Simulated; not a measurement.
Reaction (ligand exchange at the Si–O bond): `C=C(C)O[SiH3]` + `[OH][Ga]([Cl])[Cl]` → `[SiH3][O][Ga]([Cl])[Cl]` + `C=C(C)O`

Isolated molecules relaxed with PBE0-D4/def2-TZVP; ΔE leaves out vibrations. CBS: MP2 limit from def2 TZ/QZ plus the TZ coupled-cluster correction, frozen cores. DFT in def2-TZVPP. For Ga outer-core shells are correlated without core-valence functions, which leaves a few kJ/mol of doubt a bond. Scalar relativity is left out up to krypton. One conformer a species, not always the lowest.

```json
{"species": "`C=C(C)O[SiH3]`", "PBE energy (Eh)": "-483.54007"}
{"species": "`[OH][Ga]([Cl])[Cl]`", "PBE energy (Eh)": "-2920.54187"}
{"species": "`[SiH3][O][Ga]([Cl])[Cl]`", "PBE energy (Eh)": "-3211.11905"}
{"species": "`C=C(C)O`", "PBE energy (Eh)": "-192.97142"}
```

**Question.** Work out ΔE.

**Answer.** ΔE = (-3211.11905) + (-192.97142) − (-483.54007) − (-2920.54187) = -0.00853 Eh = -5.4 kcal/mol. CCSD(T)/CBS gives -5.9 kcal/mol.

Largest T1 diagnostic among the species: 0.012.

At CCSD(T), def2-SVP lies −2.0 kcal/mol from the extrapolated value and def2-TZVPP −0.4 kcal/mol. Leaving LDA and LC-ωPBE aside and taking each functional with its dispersion term where it has one, the values, not all of them listed here, spread over 2.6 kcal/mol, from BHLYP-D4 to revPBE-D4. LDA lies +0.7 kcal/mol from PBE without D4. From BLYP to BHLYP (50 % exact exchange), in def2-TZVPP and without D4, ΔE moves by −1.4 kcal/mol.

Wall times of runs on species here (5 to 13 atoms): revPBE-D4/def2-TZVPP single point (4 runs), 1.2 to 3.7 s each; BHLYP-D4/def2-TZVPP single point (4 runs), 1.5 to 7 s each; CCSD(T)/def2-SVP single point (4 runs), 1.9 to 7.5 s each; PBE0-D4/def2-TZVP vibrational analysis (4 runs), 61 s to 2.8 min each. They ran on 2 to 4 threads of Arm Neoverse V1 or Intel Xeon Platinum 8488C (where recorded). Some hosts were shared, and the program was a development build.
